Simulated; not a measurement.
Reactions of C2H7BSe, SMILES `CB(C)[SeH]`.

Calculated with an electronic-structure code (gas phase, PBE0-D4/def2-TZVP geometries, no zero-point term in ΔE). CCSD(T)/CBS is the MP2 limit (def2-TZVPP, def2-QZVPP) plus CCSD(T) − MP2 in def2-TZVPP, frozen cores. This one scheme is used for every species, atoms too. For atomizations the MP2-based limit and the directly extrapolated one differ by several kJ/mol either way, and by 10 to 25 for some Ge, Se and Sn compounds, so smaller differences from it don't rank the levels. Functionals use def2-TZVPP. B3LYP here is the variant with VWN-RPA as its local correlation; programs differ in this. Open shells (•) are unrestricted, without spin–orbit coupling. Spin–orbit coupling would lower the free atoms: a little for B, C; clearly for Se. def2 core potentials past Kr. Bonds to In, Se are less sure, by a few kJ/mol each and by 10 to 20 or more in all where they break to atoms, as the def2 sets lack core-valence functions. Scalar relativity is left out up to krypton. One conformer a species, not always the lowest.

```tsv
reaction	CCSD(T)/CBS(def2) (kJ/mol)
`CB(C)[SeH]` + H₂O → `CB(O)[SeH]` + CH₄	-117
`CB(C)[SeH]` → `C[B]C`• + `[SeH]`•	435
`CB(C)[SeH]` + HCl → `CB(C)Cl` + H₂Se	-15
`CB(C)[SeH]` + `O=CO` → `CB(C)OC=O` + H₂Se	?
`CB(C)[SeH]` → B• + 2 C• + 7 H• + Se•	?
`CB(C)[SeH]` + `OPO` → `OP(O)[SeH]` + `CBC`	63
`CB(C)[SeH]` + `[OH][InH2]` → `[SeH][InH2]` + `CB(C)O`	-134
`CB(C)[SeH]` + H₂ → `CBC` + H₂Se	72
`CB(C)[SeH]` + CH₃OH → `COB(C)[SeH]` + CH₄	?
`CB(C)[SeH]` + H₂Se → `CB([SeH])[SeH]` + CH₄	-73
```

(1) Fill in the missing values. (An estimate is asked.)

Largest T1 diagnostic: 0.017, for `[OH][InH2]`.

## Answers

(1) The calculation gave: `CB(C)[SeH]` + `O=CO` → `CB(C)OC=O` + H₂Se: -21.5 kJ/mol; `CB(C)[SeH]` → B• + 2 C• + 7 H• + Se•: +4047.8 kJ/mol; `CB(C)[SeH]` + CH₃OH → `COB(C)[SeH]` + CH₄: -131.8 kJ/mol.

Wall times of runs on species here (2 to 13 atoms): PBE0-D4/def2-TZVPP single point (21 runs), 0.05 to 6 s each; PBE0-D4/def2-TZVP vibrational analysis (19 runs), 0.15 s to 3.7 min each. They ran on 2 to 4 threads of various AMD EPYC, Arm Neoverse and Intel Xeon processors (where recorded). Some hosts were shared with other jobs. The program was a development build.
